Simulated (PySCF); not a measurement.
# 29Si chemical shifts

- coordinates at the GFN2-xTB level
- NMR shieldings at PBE0/pcSseg-1/GIAO
- code: PySCF
- a single conformation, non-relativistic Hamiltonian, one averaged value for each set of equivalent atoms, isolated molecule

Shieldings were converted by a linear fit to measured shifts: 29Si: δ = 279.94 − 0.822σ (rms 8.9 ppm, 72 shifts, 25.8 ppm with the 6 outliers that the fit left out vs TMS, solution or neat liquid). A few per cent of atoms miss by over 2 rms, more outside the fitted compound classes.

Question: Give the 29Si shifts of `C=CC[SiH2][C@@](F)(Cl)C[SiH3]`, `O[SiH](O)S[SiH]1CC1`, `C=C[SiH2][Si@H](N)F`, `C#CC[C@@](F)(Cl)[SiH2]C`, `CO[Si@@H]([SiH3])C(F)(F)F`.

Answer: 
```csv
compound,environment,δ (ppm)
[CH2:1]=[CH:2][CH2:3][SiH2:4][C@@:5]([F:6])([Cl:7])[CH2:8][SiH3:9],"Si4: silicon bonded to 2 C, 2 H",-28.9
[CH2:1]=[CH:2][CH2:3][SiH2:4][C@@:5]([F:6])([Cl:7])[CH2:8][SiH3:9],"Si9: silicon bonded to C, 3 H",-75.9
[OH:1][SiH:2]([OH:3])[S:4][SiH:5]1[CH2:6][CH2:7]1,"Si2: silicon bonded to 2 O, S, H",-27.4
[OH:1][SiH:2]([OH:3])[S:4][SiH:5]1[CH2:6][CH2:7]1,"Si5: silicon bonded to 2 C, S, H, in a 3-membered ring",-86.2
[CH2:1]=[CH:2][SiH2:3][Si@H:4]([NH2:5])[F:6],"Si4: silicon bonded to F, N, Si, H",-0.6
[CH2:1]=[CH:2][SiH2:3][Si@H:4]([NH2:5])[F:6],"Si3: silicon bonded to C, Si, 2 H",-69.3
C#CC[C@@](F)(Cl)[SiH2]C,"silicon bonded to 2 C, 2 H",-35.1
[CH3:1][O:2][Si@@H:3]([SiH3:4])[C:5]([F:6])([F:7])[F:8],"Si3: silicon bonded to C, O, Si, H",-21.5
[CH3:1][O:2][Si@@H:3]([SiH3:4])[C:5]([F:6])([F:7])[F:8],"Si4: silicon bonded to Si, 3 H",-104.9
```

Question: Order these by 29Si shift, lowest first.
A. CS/C=C(\C)C[SiH2]CC#N
B. C[C@@H](C[SiH](F)F)C(F)F
C. C=C1C[Si@@H](CCl)[C@H]1F

Answer: A (-42.1 ppm, silicon bonded to 2 C, 2 H), C (-22.0 ppm, silicon bonded to 3 C, H, in a 4-membered ring), B (-12.0 ppm, silicon bonded to C, 2 F, H).

Timing: 8 timed runs behind this (PBE0/pcSseg-1 NMR shielding; inputs of 14 to 23 atoms) needed 18 s to 2.3 min of wall time each (median 44 s), on one thread of various AMD EPYC, Arm Neoverse and Intel Xeon processors. The hosts were shared, so the times are rough.
